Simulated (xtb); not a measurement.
HO (SMILES [OH-]), charge -1, singlet, at a GFN2-xTB geometry.

xtb was given this input:
```
$ xtb mol.xyz --gfn 2 --chrg -1 --json

# file mol.xyz
2

O     -0.00000000    -0.00000000    -0.10875384
H      0.00000000     0.00000000     0.87003075
```

Question: Predict the total energy from GFN2-xTB (xtb).

Answer: -4.6817 Eh

Question: Give the HOMO-LUMO gap at the level GFN2-xTB.

Answer: 13.21 eV

Question: Give the partial charges in atom order at the level GFN2-xTB.

Answer: O1 -1.03, H2 0.03
